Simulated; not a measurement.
The numbers below are computed, except where a source is named.
Species: Lr LXIII. Configuration: [Kr] 4d5.

Level of theory: Dirac Kohn-Sham, PBE, spin-unpolarised, spherical densities, point nucleus; open shells are shared between the two j in proportion to 2j + 1 (a radial shooting solver on a logarithmic mesh with Libxc functionals).

Energy parts (eV):
| part | energy |
|---|---|
| total | -942770.27 |
| kinetic | 1280419.96 |
| electron-nucleus | -2380688.85 |
| Hartree | 169552.19 |
| exchange-correlation | -12053.58 |

Orbitals (lengths in bohr, moments of r in powers of bohr):
1s1/2: occ. 2; eigenvalue (eV) -157488.7; <r^4> 1.034e-07; <r^2> 0.0001856
2s1/2: occ. 2; eigenvalue (eV) -33682.06; <r^4> 0.00001313; <r^2> 0.002680
2p1/2: occ. 2; eigenvalue (eV) -32687.54; <r^4> 7.235e-06; <r^2> 0.001796
2p3/2: occ. 4; eigenvalue (eV) -25834.50; <r^4> 0.00001711; <r^2> 0.002947
3s1/2: occ. 2; eigenvalue (eV) -11368.59; <r^4> 0.0004476; <r^2> 0.01716
3p1/2: occ. 2; eigenvalue (eV) -10934.33; <r^4> 0.0003705; <r^2> 0.01522
3p3/2: occ. 4; eigenvalue (eV) -9266.683; <r^4> 0.0006731; <r^2> 0.02084
3d3/2: occ. 4; eigenvalue (eV) -8642.447; <r^4> 0.0004073; <r^2> 0.01534
3d5/2: occ. 6; eigenvalue (eV) -8327.926; <r^4> 0.0004774; <r^2> 0.01678
4s1/2: occ. 2; eigenvalue (eV) -5268.132; <r^4> 0.006658; <r^2> 0.06897
4p1/2: occ. 2; eigenvalue (eV) -5072.656; <r^4> 0.006357; <r^2> 0.06675
4p3/2: occ. 4; eigenvalue (eV) -4516.680; <r^4> 0.009938; <r^2> 0.08401
4d3/2: occ. 2; eigenvalue (eV) -4236.099; <r^4> 0.008661; <r^2> 0.07692
4d5/2: occ. 3; eigenvalue (eV) -4129.948; <r^4> 0.009650; <r^2> 0.08141

The highest occupied level is 4d5/2 at -4129.9 eV. For comparison, the ionisation energy in NIST's Atomic Spectra Database is 4165 eV (theoretical). In exact Kohn-Sham theory the highest level is minus the ionisation energy, but local and semilocal functionals leave it too shallow, through self-interaction and a potential that decays too fast; potentials with the right tail come closer. The density falls to 0.001 e/bohr^3 at r = 0.75 bohr. Summed over all electrons, <r^2> = 1.337 bohr^2, which gives a Langevin (diamagnetic) susceptibility term of -1.06 x 10^-6 cm^3/mol.

Beside tabulated values, note that spin-unpolarised runs miss the spin-polarisation part of the exchange energy of open shells.

The run behind this took 0.1 s of wall time on one thread (processor not recorded).
